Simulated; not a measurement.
Polarisabilities and homonuclear dispersion coefficients (atomic units). Level of theory: non-relativistic Kohn-Sham, LDA (Slater exchange, Perdew-Wang correlation), spin-unpolarised, spherical densities, point nucleus (a radial shooting solver on a logarithmic mesh with Libxc functionals). Response by self-consistent Sternheimer equations with the Hartree and adiabatic LDA kernel. For heavy and open-shell atoms this level of theory can miss by tens of per cent. "Uncoupled" leaves out the induced potential. Quadrupole and octupole values are given only where no p, d or f shell is open. The Sternheimer factor gamma scales a distant field gradient at the nucleus by 1 - gamma.

species      configuration  alpha1 (bohr^3)  alpha1, uncoupled  alpha2 (bohr^5)  alpha3 (bohr^7)     C6    C8  Sternheimer gamma  recommended alpha1
Sn       [Kr] 4d10 5s2 5p2            63.45              97.37                -                -  703.0     -                  -            53 +/- 6
Tc3+              [Kr] 4d4            5.468              7.928                -                -  24.95     -                  -                   -
Si            [Ne] 3s2 3p2            45.30              66.83                -                -  376.2     -                  -        37.3 +/- 0.7
Cd+          [Kr] 4d10 5s1            23.72              38.53            128.3             1450  138.7  4300              -23.0                   -
Ga+          [Ar] 3d10 4s2            17.69              31.55            80.03            667.9  89.40  2407              -7.09                   -
V             [Ar] 3d3 4s2            81.55              156.6                -                -  858.9     -                  -           87 +/- 10

Recommended values: Schwerdtfeger and Nagle, table of static dipole polarisabilities (2023 update), measured or computed.

Beside tabulated values, note that relativity, absent from the non-relativistic runs, is large for the heavy elements, and spin-unpolarised runs miss the spin-polarisation part of the exchange energy of open shells.

Cost: 6 timed runs behind this took 0.22 to 0.57 s of wall time each (median 0.38 s), on one thread (processor not recorded).
